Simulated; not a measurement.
Er4+, configuration [Kr] 4d10 4f10 5s1 5p6 5d1 (not the ground configuration).

Calculated with a radial shooting solver on a logarithmic mesh with Libxc functionals: Dirac Kohn-Sham, PBEsol, spin-unpolarised, spherical densities, finite nucleus; open shells fill j = l - 1/2 first; Fermi nuclear charge, rms radius 5.2516 fm.

Energy parts (eV):
part                      energy
total                 -356161.51
kinetic                393005.17
electron-nucleus      -877636.71
Hartree                135895.09
exchange-correlation    -7425.06

Orbitals (lengths in bohr, moments of r in powers of bohr; r(max) is where P^2 peaks):
orbital  occ.  eigenvalue (eV)   r(max)      <r>
1s1/2       2        -57330.04  0.01286  0.02038
2s1/2       2        -9675.882  0.07344  0.08593
2p1/2       2        -9220.829  0.05513  0.07149
2p3/2       4        -8304.614  0.06135  0.07876
3s1/2       2        -2214.947   0.2075   0.2250
3p1/2       2        -2014.892   0.1951   0.2147
3p3/2       4        -1822.535   0.2081   0.2284
3d3/2       4        -1479.560   0.1642   0.2013
3d5/2       6        -1437.518   0.1679   0.2056
4s1/2       2        -484.5522   0.4741   0.5072
4p1/2       2        -404.4979   0.4761   0.5158
4p3/2       4        -360.8535   0.5037   0.5469
4d3/2       4        -228.7770   0.5059   0.5733
4d5/2       6        -220.7857   0.5147   0.5841
5s1/2       1        -102.1839    1.087    1.195
5p1/2       2         -78.7772    1.170    1.310
5p3/2       4         -72.1269    1.243    1.392
4f5/2       6         -60.6609   0.4982   0.7159
4f7/2       4         -59.4187   0.5030   0.7251
5d3/2       1         -40.3129    1.547    1.808
5d5/2       0         -39.5603    1.576    1.840

The highest occupied level is 5d3/2 at -40.313 eV. Summed over all electrons, <r^2> = 31.91 bohr^2, which gives a Langevin (diamagnetic) susceptibility term of -25.3 x 10^-6 cm^3/mol. The electron density at the nucleus is 8.712e+05 e/bohr^3.

Timing: the calculation behind this took 0.21 s on one thread (processor not recorded).
